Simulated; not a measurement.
Es+, configuration [Xe] 4f14 5d10 5f11 6p6 7s1 6d2 (not the ground configuration).

Method: scalar-relativistic Kohn-Sham, PBE, spin-polarised, spherical densities, point nucleus; open shells are filled with parallel spins first (spin-orbit coupling, left out, can overturn this in heavy ions); computed with a radial shooting solver on a logarithmic mesh with Libxc functionals.

Energy parts (eV):
total: -920463.94
kinetic: 1124516.78
electron-nucleus: -2367736.02
Hartree: 337449.62
exchange-correlation: -14694.32

Orbitals (lengths in bohr, moments of r in powers of bohr; r(90%) holds 90 % of the orbital's charge):
| orbital | occ. | eigenvalue (eV) | <r^2> | r(90%) | <r> |
|---|---|---|---|---|---|
| 1s up | 1 | -139392.2 | 0.0002103 | 0.0227 | 0.01216 |
| 1s down | 1 | -139392.2 | 0.0002103 | 0.0227 | 0.01216 |
| 2s up | 1 | -26834.67 | 0.003112 | 0.0801 | 0.05104 |
| 2s down | 1 | -26834.62 | 0.003112 | 0.0801 | 0.05104 |
| 2p up | 3 | -21616.19 | 0.002917 | 0.0799 | 0.04873 |
| 2p down | 3 | -21616.15 | 0.002917 | 0.0799 | 0.04873 |
| 3s up | 1 | -6940.513 | 0.01999 | 0.194 | 0.1320 |
| 3s down | 1 | -6940.083 | 0.01999 | 0.194 | 0.1320 |
| 3p up | 3 | -5518.154 | 0.02219 | 0.207 | 0.1382 |
| 3p down | 3 | -5517.695 | 0.02219 | 0.207 | 0.1382 |
| 3d up | 5 | -4433.133 | 0.01861 | 0.195 | 0.1262 |
| 3d down | 5 | -4432.757 | 0.01861 | 0.195 | 0.1262 |
| 4s up | 1 | -1852.033 | 0.09082 | 0.405 | 0.2837 |
| 4s down | 1 | -1851.736 | 0.09082 | 0.405 | 0.2837 |
| 4p up | 3 | -1389.534 | 0.1086 | 0.446 | 0.3093 |
| 4p down | 3 | -1389.287 | 0.1086 | 0.446 | 0.3093 |
| 4d up | 5 | -976.2661 | 0.1175 | 0.472 | 0.3197 |
| 4d down | 5 | -975.9867 | 0.1174 | 0.471 | 0.3197 |
| 4f up | 7 | -555.6683 | 0.1117 | 0.476 | 0.3101 |
| 4f down | 7 | -555.2384 | 0.1117 | 0.476 | 0.3100 |
| 5s up | 1 | -435.2541 | 0.3728 | 0.813 | 0.5776 |
| 5s down | 1 | -433.9316 | 0.3721 | 0.813 | 0.5770 |
| 5p up | 3 | -287.9392 | 0.4818 | 0.930 | 0.6553 |
| 5p down | 3 | -286.2688 | 0.4807 | 0.929 | 0.6546 |
| 5d up | 5 | -147.3922 | 0.6509 | 1.10 | 0.7573 |
| 5d down | 5 | -145.4462 | 0.6492 | 1.10 | 0.7563 |
| 5f up | 7 | -19.5418 | 1.447 | 1.73 | 1.092 |
| 5f down | 4 | -17.3782 | 1.444 | 1.73 | 1.091 |
| 6s up | 0 | -72.7400 | 1.768 | 1.79 | 1.258 |
| 6s down | 0 | -70.6136 | 1.767 | 1.78 | 1.258 |
| 6p up | 3 | -37.6498 | 2.802 | 2.28 | 1.578 |
| 6p down | 3 | -35.5544 | 2.794 | 2.27 | 1.576 |
| 6d up | 2 | -9.6928 | 7.584 | 3.91 | 2.551 |
| 6d down | 0 | -7.5804 | 7.795 | 3.97 | 2.580 |
| 7s up | 1 | -11.7115 | 11.68 | 4.65 | 3.230 |
| 7s down | 0 | -9.6679 | 12.01 | 4.72 | 3.272 |
| 7p up | 0 | -6.2461 | 22.38 | 6.49 | 4.462 |

The highest occupied level is 6d up at -9.693 eV. The configuration is held as typed, so some empty levels lie below it. Spin moment in Bohr magnetons: 6. Summed over all electrons, <r^2> = 73.63 bohr^2, which gives a Langevin (diamagnetic) susceptibility term of -58.3 x 10^-6 cm^3/mol.

Run on one thread of a shared host, so times are rough (Intel(R) Xeon(R) Platinum 8259CL CPU @ 2.50GHz): 0.63 s of CPU time, 0.63 s wall, 16 iterations on 2686 mesh points.
